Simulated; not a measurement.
The gradient vanishes at this geometry of [BH3(NH2)]− (point group Cs).

```xyz
7

B     -0.5868     0.0000     0.2219
N      0.8687     0.0000    -0.3074
H      1.6891     0.0000     0.2872
H      1.1014     0.0000    -1.2913
H     -0.8573     1.0111     0.9241
H     -1.3576     0.0000    -0.7584
H     -0.8573    -1.0111     0.9241
```
Charge -1, spin multiplicity 1.

Problem. A frequency calculation with PBE-D3(BJ)/def2-TZVPD, restricted as run follows. What does it show?

Solution. First-order saddle, 586i cm⁻¹. Vibrational wavenumbers (cm⁻¹): 586i, 92, 682, 869, 898, 1025 (the lowest ones). The lowest imaginary mode moves mainly H4, H3. Stepping along it and relaxing lowers the energy by 4.20 kcal/mol: the bonds are kept, in a shape that is tetrahedral (that point against this one: sorted bond angles differing by up to 14°; H–B–N–H torsions 57/64/177° against 0/61/119/180°), and the point group is then Cs (minimum). The finite-difference Hessian keeps the D3 coordination weights fixed.
